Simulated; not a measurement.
Input (revPBE/def2-TZVPD):

Input:
```yaml
crystal:
  periodic: [false, false, false]
  atoms:
    - {symbol: Ge, position_ang: [-0.00000000, 0.00000000, -0.00000000]}
    - {symbol: H, position_ang: [-0.88257558, -1.24273075, -0.02355332]}
    - {symbol: H, position_ang: [-0.63495431, 1.38589484, 0.00161732]}
    - {symbol: H, position_ang: [1.51752989, -0.14316410, 0.02193600]}
basis:
  gaussian:
    orbitals: def2-TZVPD
hamiltonian:
  xc: {name: revPBE}
total_charge: 1
output: {forces: true}
```

Output:

```
Functional definition: revPBE
integrals: 0.02 GiB planned
526 factors; their error is unknown
mean field: 0.15 GiB planned
mean field evaluation 1: about -56552.6295 eV, gradient 1.7e1 eV
mean field evaluation 2: about -56553.1697 eV, gradient 1.3e1 eV
mean field evaluation 4: about -56553.3211 eV, gradient 8.4e-2 eV
mean field evaluation 8: about -56553.3135 eV, gradient 3.8e-3 eV
mean field -56553.31351630 eV, -2078.2959385112 hartree, gradient 4.9e-6 eV, S^2 0.000000; 0 other end points of the search recorded, 0 dependent functions left out
the calculation of the forces begins
reference -56553.31355201 eV, -2078.2959398236 hartree; 17, 17 occupied and 64, 64 virtual orbitals, 526 factors
Total energy: -56553.31355201 eV, -2078.2959398236 hartree
Atom 0 at    -0.000000     0.000000    -0.000000 Å, force     0.000012     0.000017     0.000000 eV/Å
Atom 1 at    -0.882576    -1.242731    -0.023553 Å, force    -0.120347    -0.169458    -0.003212 eV/Å
Atom 2 at    -0.634954     1.385895     0.001617 Å, force    -0.086636     0.189005     0.000220 eV/Å
Atom 3 at     1.517530    -0.143164     0.021936 Å, force     0.206971    -0.019564     0.002991 eV/Å
Dipole moment:     0.000000     0.000000     0.000000 e Å
```
